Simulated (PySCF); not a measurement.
C3H10NPSi.
Structure used (GFN2-xTB, normal-mode sample at 600 K), in Å, numbered top down from 1:
```
atom  x, y, z in Å
C1    -1.799   -0.393    1.033
N2    -0.725    0.126    0.220
C3    -1.169    0.437   -1.181
C4     0.586   -0.130    0.493
Si5    1.997    0.243   -0.749
P6     1.140   -0.727    2.014
H7    -2.827   -0.241    0.662
H8    -1.752   -0.183    2.100
H9    -1.730   -1.412    1.217
H10   -0.323    0.965   -1.678
H11   -1.536   -0.361   -1.820
H12   -1.938    1.232   -1.105
H13    3.273   -0.149   -0.137
H14    1.794   -0.734   -1.868
H15    1.640    1.645   -1.099
H16    2.542   -0.410    1.692
```

Computed, not measured: TDDFT wB97X-D/def2-SVPD, vertical, gas phase, core orbitals frozen in the response in PySCF. This is a thermally displaced structure (GFN2-xTB, normal-mode sample at 600 K), isolated molecule.

Ground-to-excited transition dipoles (e·a0, same axes as the geometry; the sign carries no meaning), for the states with f of 0.002 or more among the lowest 5:

| state | E (eV) | μx | μy | μz |
| --- | --- | --- | --- | --- |
| S1 | 4.399 | -0.648 | 0.251 | -1.025 |
| S2 | 4.833 | 0.304 | -0.102 | 0.419 |
| S3 | 4.972 | -0.436 | 0.443 | -0.479 |
| S4 | 5.884 | -0.112 | -0.380 | -0.201 |
| S5 | 5.988 | -0.312 | -0.004 | 0.258 |

Problem. What oscillator strength does each state have?

Solution. f = (2/3) ΔE |μ|² with ΔE in hartree (27.2114 eV).

| state | \|μ\|² (au) | \|μ\| (D) | f |
| --- | --- | --- | --- |
| S1 | 1.534 | 3.15 | 0.165 |
| S2 | 0.278 | 1.34 | 0.033 |
| S3 | 0.616 | 1.99 | 0.075 |
| S4 | 0.197 | 1.13 | 0.028 |
| S5 | 0.164 | 1.03 | 0.024 |

Problem. Which bond between heavy atoms lies closest to the direction of the S1 transition dipole?

Solution. N2–C3 and C4–P6, at 14° from it; next N2–C4 at 45°.

Problem. What angle do the transition dipoles of S1 and S3 make?

Solution. |cos θ| = |μa·μb| / (|μa| |μb|) = 0.91, so θ ≈ 24° (taken between 0 and 90°, since the signs are arbitrary).

Problem. How is the summed strength of these states shared among x, y and z?

Solution. (2/3) Σ ΔE μα² gives 0.095 for x, 0.053 for y and 0.178 for z, 0.326 in all.

Problem. What peak molar absorption coefficient would the strongest computed level give as a lone Gaussian band 0.3 eV wide at half height?

Solution. ε(max) = 2.175×10⁸ f / FWHM, with the width in cm⁻¹. S1: 2.175×10⁸ × 0.1653 / 2420 ≈ 15000 L mol⁻¹ cm⁻¹.

The TDDFT wB97X-D/def2-SVPD run behind this (16 atoms in its input) needed 25 s of wall time on one thread of Intel Xeon Platinum 8488C, with a peak memory of 0.92 GiB. The host was shared with other jobs.
